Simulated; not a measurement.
Basis sets compared for trans-NiCl2(en)2 (C₄H₁₆Cl₂N₄Ni). The state is a triplet with charge 0. Geometry r2SCAN-D4/def2-SVP. The program on 2 threads of AMD EPYC 7R13 on a shared host and a share (18 GiB) of an NVIDIA H100 80GB HBM3; times are rough, and most runs start from earlier orbitals.

```xyz
27

C    -1.059   -2.422    1.146
C     0.380   -2.340    1.637
C     0.954    2.092   -1.735
C    -0.276    2.669   -1.048
Cl    0.367    1.155    2.064
Cl   -0.367   -1.155   -2.064
N    -1.562   -1.063    0.927
N     1.179   -1.621    0.641
N     1.576    1.110   -0.844
N    -1.194    1.574   -0.724
Ni    0.000    0.000    0.000
H    -1.703   -0.563    1.809
H    -2.433   -1.078    0.396
H    -1.669   -3.006    1.861
H    -1.085   -2.932    0.168
H     0.418   -1.745    2.565
H     0.762   -3.355    1.857
H     1.313   -2.173   -0.211
H     2.086   -1.355    1.025
H     2.016    1.556   -0.033
H     2.266    0.548   -1.344
H     1.638    2.910   -2.033
H     0.646    1.547   -2.643
H     0.020    3.130   -0.090
H    -0.732    3.451   -1.685
H    -1.627    1.179   -1.565
H    -1.919    1.885   -0.077
```

Single mean-field runs in def2-TZVP are fitted with def2-universal-jkfit.

Binding counts from free atoms (C triplet, Cl doublet, N quartet, Ni triplet, H doublet) in the same basis, without a counterpoise term.

```
           level  functions  energy (Eh)  HOMO (eV)  LUMO (eV)  binding per atom (eV)  wall time
 PBE-D4/def2-SVP        259   -2808.1324      -3.38      -1.48                   3.93      9.5 s
PBE0-D4/def2-SVP        259   -2808.2759      -5.44       0.44                   3.86      7.5 s
```

Task: Estimate the rows for PBE-D4/def2-TZVP (with forces), PBE0-D4/def2-TZVP.

Result: 
| level | functions | energy (Eh) | HOMO (eV) | LUMO (eV) | binding per atom (eV) | wall time |
| --- | --- | --- | --- | --- | --- | --- |
| PBE-D4/def2-TZVP (with forces) | 463 | -2809.0907 | -3.90 | -2.14 | 3.86 | 8.5 s |
| PBE0-D4/def2-TZVP | 463 | -2809.2102 | -5.85 | -0.18 | 3.79 | 8.1 s |
